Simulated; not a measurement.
Reaction (formal exchange of groups at a B–N bond): `CCB(C)N` + SiH₄ → `CCB(C)[SiH3]` + NH₃

Calculated with an electronic-structure code (gas phase, PBE0-D4/def2-TZVP geometries, no zero-point term in ΔE). CCSD(T)/CBS adds triple-zeta CCSD(T) − MP2 to the extrapolated MP2 energy (def2 sets, frozen cores). This one scheme is used for every species. Functionals use def2-TZVPP. B3LYP here is the variant with VWN-RPA as its local correlation; programs differ in this. Each species was taken in one conformer, which may not be the lowest.

`CCB(C)N`:

Z-matrix (Å, degrees):
```
C
C 1 1.527
H 1 1.094 2 111.4
H 1 1.093 2 112.0 3 -120.2
H 1 1.093 2 111.4 3 119.5
B 2 1.583 1 114.9 3 -61.8
H 2 1.097 1 109.8 3 64.2
H 2 1.100 1 108.6 3 178.8
N 6 1.398 2 119.1 1 137.6
C 6 1.577 2 121.4 1 -43.1
H 9 1.006 6 123.3 2 177.7
H 9 1.006 6 123.0 2 -1.8
H 10 1.096 6 110.2 2 67.5
H 10 1.095 6 111.3 2 -49.3
H 10 1.093 6 114.0 2 -171.7
```

SiH₄:

Cartesian coordinates in Å:
```
Si 0.000 0.000 0.000
H -1.285 -0.693 0.268
H -0.271 1.389 -0.449
H 0.743 -0.727 -1.060
H 0.813 0.031 1.242
```

`CCB(C)[SiH3]`:

Z-matrix (Å, degrees):
```
C
C 1 1.541
H 1 1.093 2 111.6
H 1 1.093 2 111.6 3 -120.5
H 1 1.092 2 110.8 3 119.8
B 2 1.567 1 105.9 3 59.6
H 2 1.094 1 108.6 3 -177.9
H 2 1.096 1 108.8 3 -60.8
Si 6 2.030 2 118.4 1 90.0
C 6 1.560 2 120.3 1 -90.3
H 9 1.495 6 108.1 2 83.6
H 9 1.493 6 112.0 2 -33.5
H 9 1.491 6 114.8 2 -156.9
H 10 1.094 6 114.3 2 17.7
H 10 1.103 6 104.7 2 -98.2
H 10 1.092 6 115.3 2 146.5
```

NH₃:

Cartesian coordinates in Å:
```
N -0.245 -0.126 0.061
H 0.466 -0.331 0.752
H 0.117 -0.426 -0.836
H -0.339 0.882 0.022
```

```json
{"level": "PBE-D4", "ΔE (kJ/mol)": "144.4"}
{"level": "r2SCAN-D4", "ΔE (kJ/mol)": "152.5"}
{"level": "ωB97X-V", "ΔE (kJ/mol)": "154.2"}
{"level": "ωB97M-V", "ΔE (kJ/mol)": "158.9"}
{"level": "B3LYP", "ΔE (kJ/mol)": "160.5"}
{"level": "MP2/def2-TZVPP", "ΔE (kJ/mol)": "160.1"}
{"level": "SCS-MP2/def2-TZVPP", "ΔE (kJ/mol)": "161.3"}
{"level": "HF/def2-QZVPP", "ΔE (kJ/mol)": "167.2"}
```

Problem. What does CCSD(T)/CBS give? (An estimate is asked.)

Solution. The calculation gave: +152.4 kJ/mol. The listed levels differ from it by -8.0, 0.1, 1.8, 6.5, 8.1, 7.7, 8.9, 14.8 kJ/mol.

Largest T1 diagnostic among the species: 0.011.

The D4 term adds −4.9 kJ/mol with B3LYP and −3.0 kJ/mol with PBE0; it sums over pairs of atoms, weighted by their polarisabilities, and B3LYP, whose exchange is more repulsive, gets the larger term. From PBE to PBE0 (25 % exact exchange), in def2-TZVPP and without D4, ΔE moves by +3.5 kJ/mol.

CCSD(T)/CBS has its own doubt, a few kJ/mol and more with outer-core shells, so smaller differences from it don't rank the levels.

Wall times of runs on species here (4 to 16 atoms): PBE0-D4/def2-TZVPP single point (4 runs), 0.45 to 4.4 s each; PBE-D4/def2-TZVPP single point (4 runs), 0.6 to 4 s each; wB97X-V/def2-TZVPP single point (4 runs), 1.9 to 12 s each; PBE0-D4/def2-TZVP vibrational analysis (3 runs), 7.5 s to 3.7 min each; PBE0-D4/def2-TZVP relaxation (4 runs), 2 s to 2.1 min each; CCSD(T)/def2-TZVPP single point (4 runs), 1 s to 14 min each. They ran on 2 to 4 threads of various AMD EPYC, Arm Neoverse and Intel Xeon processors (where recorded). Some hosts were shared with other jobs. The program was a development build.
